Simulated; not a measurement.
Po55+, configuration [Ar] 3d10 4s1.

Calculated with a radial shooting solver on a logarithmic mesh with Libxc functionals: Dirac Kohn-Sham, PBEsol, spin-unpolarised, spherical densities, finite nucleus; Fermi nuclear charge, rms radius 5.5628 fm.

Energy parts (eV):
total: -539399.29
kinetic: 641929.89
electron-nucleus: -1264839.01
Hartree: 91113.33
exchange-correlation: -7603.50

Orbitals (lengths in bohr, moments of r in powers of bohr; r(90%) holds 90 % of the orbital's charge):
orbital	occ.	eigenvalue (eV)	r(90%)	small-component weight
1s1/2	2	-96213.99	0.0285	1.03e-01
2s1/2	2	-19912.22	0.101	2.40e-02
2p1/2	2	-19289.32	0.0884	2.41e-02
2p3/2	4	-16821.01	0.100	2.11e-02
3s1/2	2	-7040.308	0.242	8.44e-03
3p1/2	2	-6765.061	0.233	8.38e-03
3p3/2	4	-6183.833	0.254	7.55e-03
3d3/2	4	-5745.850	0.228	7.39e-03
3d5/2	6	-5620.711	0.233	7.17e-03
4s1/2	1	-3501.291	0.459	3.91e-03

The highest occupied level is 4s1/2 at -3501.3 eV. Summed over all electrons, <r^2> = 0.6703 bohr^2, which gives a Langevin (diamagnetic) susceptibility term of -0.531 x 10^-6 cm^3/mol.

Cost: the calculation behind this needed 0.07 s on one thread of Arm Neoverse V2. The host was shared with other jobs, which can slow a run.
